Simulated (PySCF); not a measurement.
Work out the structure from these simulated measurements.

Formula: C6H6FN.

| Item | Value |
| --- | --- |
| 13C NMR | chemical shifts (computed TMS as zero) by class: 172.4 (1 C), 159.4 (1 C), 118.8 (1 C), 106.7 (1 C), 97.6 (1 C), 40.1 (1 C) ppm [GIAO B3LYP/pcSseg-1] |
| Rotational structure | rotational constants A, B, C: 4.451, 1.047, 0.896 GHz [PBE0-D3(BJ)/def2-SVP] |
| 1H NMR | chemical shifts (computed TMS as zero) by class: 6.64 (1 H), 5.23 (1 H), 4.79 (1 H), 4.58 (1 H), 3.26 (2 H) ppm [GIAO B3LYP/pcSseg-1] |
| Valence photoelectron | vertical ionisation energy: 9.83 eV [ΔSCF PBE0/def2-SVPD] |
| Dipole | 2.69 D [PBE0/def2-SVPD] |
| UV, first state | lowest singlet excitation: 5.11 eV (243 nm, f = 0.010) [TDDFT PBE0/def2-SVPD] |
| Couplings | largest of the computed one-bond spin–spin couplings (means over like bonds): 19F–13C -331.9, 13C–1H +183.1, 13C–1H +175.1, 13C–1H +171.5, 13C–1H +171.2, 13C–1H +136.1 (×2), 13C–13C +94.6, 13C–13C +90.1 Hz [B3LYP/pcJ-1, spin–dipole term left out for some pairs] |
| NMR, other nuclei | isotropic shieldings of nuclei other than C and H, by class: -70 (1 N), 267 (1 F) ppm [GIAO B3LYP/pcSseg-1] |
| Polarisability | 78.1 au [PBE0/def2-SVPD] |

The electronic properties come from PySCF, for the isolated species, density fitting. Levels stand in brackets. Geometry: PBE0-D3(BJ)/def2-SVP, one conformer, isolated molecule. Each NMR value is the plain mean over a class of atoms that symmetry, rotation or inversion makes alike.

Task: What is the compound? Reason from the data.

Result: Numbering: `[CH2:1]=[C:2]([F:3])[CH2:4]/[CH:5]=[CH:6]\[C:7]#[N:8]`. Its formula, C6H6FN, gives 4 degrees of unsaturation: 0 rings and 4 π bonds in the structure found. 6 carbons fall into 6 classes; from least to most shielded: vinylic C–F carbon [C2] (172.4 ppm), alkene CH carbon [C5] (159.4 ppm), nitrile carbon [C7] (118.8 ppm), alkene CH carbon [C6] (106.7 ppm), terminal =CH2 carbon [C1] (97.6 ppm), allylic carbon [C4] (40.1 ppm). Hydrogen classes from least to most shielded: 1 H on an alkene CH carbon, C5 (6.64 ppm), 1 H on an alkene CH carbon, C6 (5.23 ppm), 1 H on a terminal =CH2 carbon, C1 (4.79 ppm), 1 H on a terminal =CH2 carbon, C1 (4.58 ppm), 2 H on an allylic carbon, C4 (3.26 ppm). The other shieldings belong to: -70 ppm, nitrile nitrogen [N8]; 267 ppm, vinyl fluorine [F3]. The couplings run between: -331.9 Hz, vinyl fluorine [F3] and vinylic C–F carbon [C2]; +183.1 Hz, alkene CH carbon [C6] and its hydrogen; +175.1 Hz, terminal =CH2 carbon [C1] and its hydrogen; +171.5 Hz, alkene CH carbon [C5] and its hydrogen; +171.2 Hz, terminal =CH2 carbon [C1] and its hydrogen; +136.1 Hz, allylic carbon [C4] and its hydrogen (with 1 like pair); +94.6 Hz, terminal =CH2 carbon [C1] and vinylic C–F carbon [C2]; +90.1 Hz, alkene CH carbon [C6] and nitrile carbon [C7]. S1 is mainly HOMO→LUMO (weight 0.99); the largest Löwdin shares of the orbital it empties are 0.40 on the terminal =CH2 carbon, 0.32 on the vinylic C–F carbon, 0.12 on the vinyl fluorine and 0.04 on the allylic carbon, of the orbital it fills 0.31 on an alkene CH carbon, 0.22 on an alkene CH carbon, 0.15 on the nitrile nitrogen and 0.13 on the nitrile carbon. The optimised geometry has point group C1 and is an asymmetric top. Structure: `C=C(F)C/C=C\C#N`. Computed isomers that give other values at the same levels: `Nc1ccccc1F` (rotational constant A: 3.332 GHz; this holds for the one conformer computed); `Nc1ccc(F)cc1` (rotational constant A: 5.617 GHz; this holds for the one conformer computed); `Nc1cccc(F)c1` (rotational constant A: 3.730 GHz; this holds for the one conformer computed). The assignments are read from this structure; whether some other isomer fits the data as well wasn't checked.

Shape of the structure used: `[CH2:1]=[C:2]([F:3])[CH2:4]/[CH:5]=[CH:6]\[C:7]#[N:8]`: C1–C2–C4–C5 120°, C2–C4–C5–C6 -129°.

Wall times with 14 atoms in the input: B3LYP/pcSseg-1 NMR shielding, 17 s; PBE0-D3(BJ)/def2-SVP geometry optimisation (4 runs), 42 s to 1.8 min each; B3LYP/pcJ-1 indirect spin-spin coupling, 70 s; TDDFT PBE0/def2-SVPD, 2.5 min. They ran on one thread of Arm Neoverse N1 or Arm Neoverse V1 (where recorded). The times give a sense of scale, and aren't a controlled comparison. Some hosts were shared with other jobs, which can slow a run.
